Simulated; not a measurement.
Coulomb parameter of the 6d shell of neutral bohrium in the model configuration [Rn] 5f14 6d5.5 7s1.5, as a second difference U = [E(n + 0.5) + E(n - 0.5) - 2 E(n)] / (0.5)^2 with all orbitals relaxed. "Bare": the charge of the atom changes with n. "Screened": the 7s shell takes up the change at fixed total charge, which measures U(6d,6d) + U(7s,7s) - 2 U(6d,7s). Method: scalar-relativistic Kohn-Sham, r2SCAN, spin-unpolarised, spherical densities, finite nucleus; meta-GGA in the generalised Kohn-Sham scheme; Fermi nuclear charge, rms radius 5.97 fm (estimated from 0.836 A^(1/3) + 0.57 fm); computed with a radial shooting solver on a logarithmic mesh with Libxc functionals.

| case | configuration | E - E(n) (eV) |
|---|---|---|
| start | [Rn] 5f14 6d5.5 7s1.5 | 0.000 |
| bare +0.5 | [Rn] 5f14 6d6 7s1.5 | -1.150 |
| bare -0.5 | [Rn] 5f14 6d5 7s1.5 | 3.043 |
| screened +0.5 | [Rn] 5f14 6d6 7s1 | 1.565 |
| screened -0.5 | [Rn] 5f14 6d5 7s2 | -1.528 |

U(bare) = 7.571 eV, U(screened by 7s) = 0.147 eV, against the Slater integral F0(6d,6d) = 11.147 eV with frozen orbitals. The step up makes a negative ion, whose loosely bound charge lowers the bare value.

Cost: 5 timed runs behind this needed 0.18 to 0.19 s of wall time each (median 0.18 s), on one thread (processor not recorded).
